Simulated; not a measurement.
Reactions of `FC(F)[SiH2][SiH3]`.

Calculated with an electronic-structure code (gas phase, PBE0-D4/def2-TZVP geometries, no zero-point term in ΔE). CCSD(T)/CBS adds triple-zeta CCSD(T) − MP2 to the extrapolated MP2 energy (def2 sets, frozen cores). This one scheme is used for every species. DFT in def2-TZVPP. def2 core potentials past Kr. For Se, Sn outer-core shells are correlated without core-valence functions, which leaves a few kJ/mol of doubt a bond. Scalar relativity is left out up to krypton. One conformer a species, not always the lowest.

| reaction | PBE-D4 (kcal/mol) | CCSD(T)/CBS(def2) (kcal/mol) |
| --- | --- | --- |
| `FC(F)[SiH2][SiH3]` + `[CH2]1[AlH][SiH2]1` → `[SiH3][SiH2][SiH]1[CH2][AlH]1` + `FCF` | -14.7 | -13.5 |
| `FC(F)[SiH2][SiH3]` + `O[SiH3]` → `FC(F)O[SiH3]` + `[SiH3][SiH3]` | -2.8 | -3.0 |
| `FC(F)[SiH2][SiH3]` + H₂Se → `[SiH3][SiH2][SeH]` + `FCF` | -21.5 | -23.0 |
| `FC(F)[SiH2][SiH3]` + `ClB[SeH]` → `[SiH3]B(Cl)[SeH]` + `FC(F)[SiH3]` | 4.3 | 3.3 |
| `FC(F)[SiH2][SiH3]` + `[OH][SnH3]` → `[SiH3][SiH2][O][SnH3]` + `FCF` | -26.9 | -31.9 |
| `FC(F)[SiH2][SiH3]` + `FCO[SiH3]` → `FC(F)[SiH3]` + `FC([SiH3])O[SiH3]` | 10.2 | 8.2 |
| `FC(F)[SiH2][SiH3]` + `C[SiH](N)O` → `C[SiH](N)O[SiH3]` + `FC(F)[SiH3]` | -18.3 | -24.4 |
| `FC(F)[SiH2][SiH3]` + NH₃ → `N[SiH2][SiH3]` + `FCF` | -13.7 | -16.3 |

Largest T1 diagnostic: 0.014, for `[SiH3][SiH2][SiH]1[CH2][AlH]1`.

Wall times of runs on species here (3 to 14 atoms): PBE-D4/def2-TZVPP single point (20 runs), 0.5 to 6 s each on 2 to 4 threads, plus one NVIDIA H100 GPU for one of the runs; PBE0-D4/def2-TZVP vibrational analysis (13 runs), 4.5 s to 3.5 min each on 2 to 4 threads. They ran on various AMD EPYC, Arm Neoverse and Intel Xeon processors (where recorded). Some hosts and some GPUs were shared, and the program was a development build.
